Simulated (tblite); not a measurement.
Run record: tight-binding relaxation, `NC[C@H]([GeH3])[GeH2][SeH]`.

Computed with GFN2-xTB geometry optimisation, gas phase (tblite 0.8.0). Start geometry: from a force field or distance geometry. The command runs a driver script over a list of jobs; the input below is this job's line of settings and its coordinates in Å.

Command:
```bash
OMP_NUM_THREADS=1 python probes_run.py task.json out
```

Input:
```
{"job": {"kind": "relax", "xc": "GFN2-xTB", "basis": "xTB"}, "charge": 0, "multiplicity": 1}
N     -0.490400     1.648800     0.991000
C     -0.408100     1.309100    -0.386500
C     -0.214700    -0.147700    -0.692400
Ge    -1.690700    -1.246500    -0.053400
Ge     1.508400    -0.874900    -0.272400
Se     2.564100     0.085000     1.550800
H     -1.141900     2.416400     1.237100
H     -0.400800     0.900500     1.683000
H      0.433800     1.865900    -0.849900
H     -1.337100     1.655000    -0.879600
H     -0.308400    -0.209800    -1.820800
H     -2.743600    -1.347500    -1.180500
H     -1.212400    -2.711300     0.235500
H     -2.398500    -0.645000     1.178600
H      1.374000    -2.419200    -0.135200
H      2.409400    -0.607600    -1.521500
H      4.050000     0.340800     1.205000
```

Q: What does the run print?

A: 
```
step      E/eV     max force
  0    -538.82909    1.618
  1    -539.00493    1.003
  2    -539.10327    0.813
  3    -539.14496    0.618
  4    -539.17759    0.531
  5    -539.21205    0.528
  6    -539.23982    0.479
  7    -539.26189    0.376
  8    -539.27720    0.296
  9    -539.29107    0.307
... (114 lines left out)
124    -539.72053    0.018
125    -539.72057    0.010
126    -539.72059    0.011
127    -539.72061    0.013
128    -539.72065    0.016
129    -539.72069    0.018
130    -539.72074    0.018
131    -539.72077    0.011
132    -539.72079    0.011
133    -539.72081    0.009
```

«max force» is the largest atomic force in eV/Å.

Q: From which step on does the largest force stay under 0.1 eV/Å, and how much energy is left to gain from there?

A: From step 105 (0.068 eV/Å), 7.0 meV above the end.

Summary of the converged run: energy lowered by 20.6 kcal/mol over 133 steps; largest atomic force 0.009 eV/Å at the end.

Q: Give the final coordinates.

A: 0.734 Å rms from the input after alignment:
```
atom  x, y, z in Å
N1    -0.2660    1.5749    0.7923
C2    -0.4964    1.2869   -0.6125
C3    -0.2520   -0.1949   -0.8655
Ge4   -1.5616   -1.3403    0.0680
Ge5    1.6043   -0.6545   -0.3220
Se6    2.0664    0.3322    1.7117
H7    -0.2984    2.5726    0.9726
H8    -0.9849    1.1331    1.3617
H9     0.2174    1.8828   -1.1942
H10   -1.5139    1.5618   -0.9453
H11   -0.3492   -0.3870   -1.9373
H12   -2.9327   -0.7328   -0.0422
H13   -1.6110   -2.6992   -0.5532
H14   -1.2643   -1.5205    1.5218
H15    1.7955   -2.1589   -0.2360
H16    2.5833   -0.1787   -1.3902
H17    3.2565   -0.4655    1.9592
```

Q: How long does this job take on Arm Neoverse N1, one thread (shared host)?

A: About 1.9 s.
Labels such as C1 count atoms from 1, the log's own numbers from 0.
